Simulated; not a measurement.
Results of a calculation; reference values are marked as such.
Ra LXIII, configuration [Ar] 3d8 (the NIST ground configuration). Code: a radial shooting solver on a logarithmic mesh with Libxc functionals. Model: Dirac Kohn-Sham, relativistic LDA (MacDonald-Vosko exchange, VWN5 correlation), spin-unpolarised, spherical densities, finite nucleus; open shells fill j = l - 1/2 first; Fermi nuclear charge, rms radius 5.7211 fm.

Radial electron density D(r) = 4 pi r^2 rho(r):

r (bohr),D(r) (e/bohr)
0.0005693,7.976
0.0007179,11.15
0.0009127,15.63
0.001151,21.46
0.001452,29.10
0.001845,39.30
0.002327,51.59
0.002958,66.77
0.003731,83.29
0.004705,100.3
0.005981,116.3
0.007543,127.4
0.009513,131.7
0.01209,128.1
0.01525,120.1
0.01923,114.7
0.02445,120.3
0.03083,138.1
0.0392,157.3
0.04943,158.1
0.06234,136.7
0.07925,114.0
0.09995,115.5
0.126,126.0
0.1602,106.8
0.2021,58.84
0.2548,18.84
0.324,2.888
0.4086,0.2058
0.5194,0.004619

D(r) has 3 maxima, at r = 0.00959, 0.0446, 0.127 bohr, and minima at 0.0197, 0.0872 bohr, inside which lie 2.07, 11.23 electrons.

Run time: the run behind this took 0.1 s of wall time on one thread (processor not recorded).
